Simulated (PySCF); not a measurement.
PySCF input (PW6B95/def2-TZVPD):

```python
from pyscf import gto, scf, dft

mol = gto.M(
    atom='''
    Na    0.00000000    0.00000000    0.00000000
    ''',
    basis='def2-tzvpd',
    charge=0,
    spin=1,
    symmetry='D2h',
    verbose=4,
)

mf = dft.UKS(mol, xc='pw6b95').density_fit(auxbasis='def2-universal-jkfit')
mf.grids.level = 3
mf.conv_tol = 1e-9
mf.max_cycle = 100
mf.max_memory = 1500
mf.kernel()
if not mf.converged:
    mf = mf.newton()
    mf.kernel(mf.make_rdm1())
mf.analyze()
```

From its output:

```
macro= 88  E= -162.445941057086  delta_E= 1.22793e-08  |g|= 0.000764069  2 KF 5 JK
macro= 89  E= -162.445940797866  delta_E= 2.5922e-07  |g|= 0.000453791  2 KF 8 JK
macro= 90  E= -162.445940017418  delta_E= 7.80448e-07  |g|= 0.000640111  1 KF 9 JK
macro= 91  E= -162.4459388545  delta_E= 1.16292e-06  |g|= 0.00124943  2 KF 7 JK
macro= 92  E= -162.445941068163  delta_E= -2.21366e-06  |g|= 0.00175813  1 KF 4 JK
macro= 93  E= -162.445941394681  delta_E= -3.26518e-07  |g|= 0.00010309  2 KF 7 JK
macro= 94  E= -162.445941183418  delta_E= 2.11263e-07  |g|= 0.0748743  2 KF 5 JK
macro= 95  E= -162.445941151595  delta_E= 3.18221e-08  |g|= 0.00448657  2 KF 5 JK
macro= 96  E= -162.44594109133  delta_E= 6.02659e-08  |g|= 0.0047612  2 KF 5 JK
macro= 97  E= -162.44594107029  delta_E= 2.10393e-08  |g|= 0.0034559  2 KF 5 JK
macro= 98  E= -162.445941035475  delta_E= 3.4815e-08  |g|= 0.00369641  2 KF 5 JK
macro= 99  E= -162.445940879302  delta_E= 1.56173e-07  |g|= 0.00217548  2 KF 6 JK
Canonicalize SCF orbitals
macro X = 100  E=-162.445940879302  |g|= 0.00217548  total 185 KF 677 JK
SCF not converged.
SCF energy = -162.445940879302 after 100 cycles  <S^2> = 0.75001501  2S+1 = 2.000015
**** SCF Summaries ****
Total Energy =                        -162.445940879302100
Nuclear Repulsion Energy =               0.000000000000000
One-electron Energy =                 -227.841985199998192
Two-electron Energy =                   65.396044320696078
Two-electron Coulomb Energy =           79.992163989699804
```

The run did not converge; its last values are not results.
